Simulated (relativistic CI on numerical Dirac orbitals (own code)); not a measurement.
# Inner-shell lines of Cs³¹⁺

Computed by Dirac-Coulomb-Breit CI, orbitals from a KLI potential per configuration, model QED (radiative potential, 1s self-energy scaled to tabulated hydrogen-like ionisation energies), unscaled Slater integrals (own radial code, finite nucleus).

Configuration list (outside the closed core 1s2 2p6 3s2 3p6): 2s2 3d6, 2s 3d6 4p. Levels of other configurations are missing.

The table holds the strongest lines. The upper levels have an inner-shell vacancy. Auger decay, open to those above the ionisation limit, is not computed, and radiative decays to configurations outside the model are missing too. Absolute energies can be off by a few tenths of a per cent, so close lines can change order. LS names give the leading component, which can be well under half, for lower levels too. Brackets number the levels in order of energy.

| λ (Å) | Upper | Lower | A (s⁻¹) | gA (s⁻¹) |
| --- | --- | --- | --- | --- |
| 2.0908 | 2s 3d6 4p 5F°_5 [36] | 2s2 3d6 5D_4 [1] | 1.78e+13 | 1.95e+14 |
| 2.08877 | 2s 3d6 4p 3I°_7 [53] | 2s2 3d6 3H_6 [7] | 2.13e+13 | 3.19e+14 |
| 2.0872 | 2s 3d6 4p 5H°_7 [122] | 2s2 3d6 1I_6 [21] | 1.21e+13 | 1.82e+14 |
| 2.08095 | 2s 3d6 4p 5D°_4 [59] | 2s2 3d6 5D_4 [1] | 2.42e+13 | 2.17e+14 |
| 2.08049 | 2s 3d6 4p 5P°_3 [60] | 2s2 3d6 5D_4 [1] | 3.31e+13 | 2.32e+14 |
| 2.08011 | 2s 3d6 4p 3H°_5 [113] | 2s2 3d6 5D_4 [6] | 1.66e+13 | 1.83e+14 |
| 2.07897 | 2s 3d6 4p 3G°_4 [148] | 2s2 3d6 3G_5 [8] | 2.13e+13 | 1.91e+14 |
| 2.07867 | 2s 3d6 4p 3H°_6 [151] | 2s2 3d6 3H_6 [7] | 2.49e+13 | 3.24e+14 |
| 2.07862 | 2s 3d6 4p 1F°_3 [132] | 2s2 3d6 5D_4 [6] | 2.80e+13 | 1.96e+14 |
| 2.0785 | 2s 3d6 4p 3G°_5 [152] | 2s2 3d6 3H_6 [7] | 1.80e+13 | 1.97e+14 |
| 2.07802 | 2s 3d6 4p 3H°_5 [221] | 2s2 3d6 3G_4 [12] | 1.51e+13 | 1.67e+14 |
| 2.07793 | 2s 3d6 4p 3H°_5 [248] | 2s2 3d6 3H_5 [18] | 1.64e+13 | 1.80e+14 |
| 2.07778 | 2s 3d6 4p 3I°_7 [266] | 2s2 3d6 1I_6 [21] | 1.13e+13 | 1.69e+14 |
| 2.07761 | 2s 3d6 4p 1I°_6 [269] | 2s2 3d6 1I_6 [21] | 2.63e+13 | 3.42e+14 |
| 2.07725 | 2s 3d6 4p 3I°_6 [169] | 2s2 3d6 3G_5 [8] | 1.50e+13 | 1.96e+14 |
| 2.07696 | 2s 3d6 4p 5H°_7 [176] | 2s2 3d6 3H_6 [7] | 2.12e+13 | 3.19e+14 |
| 2.07623 | 2s 3d6 4p 3H°_5 [367] | 2s2 3d6 1G_4 [29] | 2.32e+13 | 2.56e+14 |
| 2.07607 | 2s 3d6 4p 3G°_5 [325] | 2s2 3d6 1G_4 [24] | 2.02e+13 | 2.23e+14 |
| 2.076 | 2s 3d6 4p 3I°_7 [287] | 2s2 3d6 1I_6 [21] | 2.18e+13 | 3.27e+14 |
| 2.07585 | 2s 3d6 4p 5G°_6 [279] | 2s2 3d6 3H_5 [18] | 1.77e+13 | 2.30e+14 |

The run behind this took 0.93 s of wall time on one thread (processor not recorded).
